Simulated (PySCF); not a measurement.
Species: C3H6O2Si.
Bonds: C1–C2 (double), C2–Si3, Si3–C4, C4–O5 (double), C4–O6. Hydrogens: H7, H8 on C1; H9 on C2; H10, H11 on Si3; H12 on O6.

Computed with PBE0-D3(BJ)/def2-SVP geometry optimisation, gas phase (PySCF 2.14.0).

(1) List the bond lengths, angles and torsions at this level.

Results:

(1) 
```json
{"bond": "C1=C2", "length (Å)": "1.338"}
{"bond": "C2–Si3", "length (Å)": "1.861"}
{"bond": "Si3–C4", "length (Å)": "1.931"}
{"bond": "C4=O5", "length (Å)": "1.204"}
{"bond": "C4–O6", "length (Å)": "1.341"}
{"bond": "C1–H7", "length (Å)": "1.096"}
{"bond": "C1–H8", "length (Å)": "1.096"}
{"bond": "C2–H9", "length (Å)": "1.097"}
{"bond": "Si3–H10, Si3–H11", "length (Å)": "1.494"}
{"bond": "O6–H12", "length (Å)": "0.974"}
```

Bonds in one row agree within 0.01 Å and their mean is given. A selection of angles:
```json
{"angle": "C2–C1–H7", "degrees": "122.1"}
{"angle": "C2–C1–H8", "degrees": "122.0"}
{"angle": "H7–C1–H8", "degrees": "115.9"}
{"angle": "C1–C2–Si3", "degrees": "123.8"}
{"angle": "C1–C2–H9", "degrees": "118.6"}
{"angle": "Si3–C2–H9", "degrees": "117.6"}
{"angle": "C2–Si3–C4", "degrees": "107.1"}
{"angle": "C2–Si3–H10", "degrees": "111.0"}
{"angle": "C2–Si3–H11", "degrees": "112.7"}
{"angle": "C4–Si3–H10", "degrees": "110.6"}
{"angle": "C4–Si3–H11", "degrees": "105.8"}
{"angle": "H10–Si3–H11", "degrees": "109.5"}
{"angle": "Si3–C4–O5", "degrees": "123.5"}
{"angle": "Si3–C4–O6", "degrees": "114.0"}
{"angle": "O5–C4–O6", "degrees": "122.5"}
{"angle": "C4–O6–H12", "degrees": "106.8"}
```

Dihedral angles: C1–C2–Si3–C4 130° (anticlinal); C2–Si3–C4–O5 15° (synperiplanar); H12–O6–C4–Si3 -178° (antiperiplanar). The mirror-image conformer, all signs reversed, is as good.

Si3 (SiH2 silicon) is distorted tetrahedral (angles from 105.8° to 112.7°). O6 (acid hydroxyl oxygen) is bent (angle 106.8°). The 2 C–Si bonds span 1.861 Å (C2–Si3, drawn single) to 1.931 Å (Si3–C4, drawn single), a spread of 0.070 Å. The C–O distances run from 1.204 Å (C4=O5, drawn double) to 1.341 Å (C4–O6, drawn single), a spread of 0.137 Å.

Point group: C1 (no symmetry element, even within 0.4 Å). Stationary, but not proved a minimum. One conformer, not necessarily the lowest (C1–C2–Si3–C4 130°, C2–Si3–C4–O5 15°, Si3–C4–O6–H -178°).

Cost: the PBE0-D3(BJ)/def2-SVP geometry optimisation behind this (12 atoms in its input) took 57 s of wall time on one thread of Arm Neoverse V1, with a peak memory of 0.5 GiB. The host was shared with other jobs, which can slow a run.
